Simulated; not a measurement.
`CB(C)CO` → `C[B]C`• + `[CH2]O`•  (homolysis of the B–C bond)

Calculated with an electronic-structure code (gas phase, PBE0-D4/def2-TZVP geometries, no zero-point term in ΔE). CCSD(T)/CBS is the MP2 limit (def2-TZVPP, def2-QZVPP) plus CCSD(T) − MP2 in def2-TZVPP, frozen cores. This one scheme is used for every species. Functionals use def2-TZVPP. No spin–orbit coupling; open shells (•) take unrestricted orbitals. One conformer a species, not always the lowest.

CCSD(T)/CBS gives +4.35 eV.

(1) Another level gave +3.11 eV. Which?
A. PBE0/def2-TZVPP
B. MP2/def2-TZVPP
C. r2SCAN-D4/def2-TZVPP
D. HF/def2-TZVPP

Largest T1 diagnostic among the species: 0.016.

Results:

(1) D. HF/def2-TZVPP 3.11, r2SCAN-D4 3.99, MP2/def2-TZVPP 4.41, PBE0 4.09 eV.

In def2-TZVPP, CCSD(T) changes the Hartree–Fock value by +1.16 eV (the triples alone add +0.09 eV) and MP2 changes it by +1.30 eV; breaking electron pairs costs correlation energy, which Hartree–Fock lacks. The D4 term adds +0.14 eV with B3LYP and +0.08 eV with PBE0; it sums over pairs of atoms, weighted by their polarisabilities, and B3LYP, whose exchange is more repulsive, gets the larger term.

B3LYP here is the variant with VWN-RPA as its local correlation; programs differ in this.

CCSD(T)/CBS has its own doubt, a few kJ/mol and more with outer-core shells, so smaller differences from it don't rank the levels.

Wall times of runs on species here (5 to 14 atoms): PBE0-D4/def2-TZVPP single point (3 runs), 1.1 to 4.8 s each on 2 to 4 threads; PBE0-D4/def2-TZVP vibrational analysis (2 runs), 20 s to 2 min each on 2 threads. The processor was Arm Neoverse N1 (where recorded). Some hosts were shared with other jobs. The program was a development build.
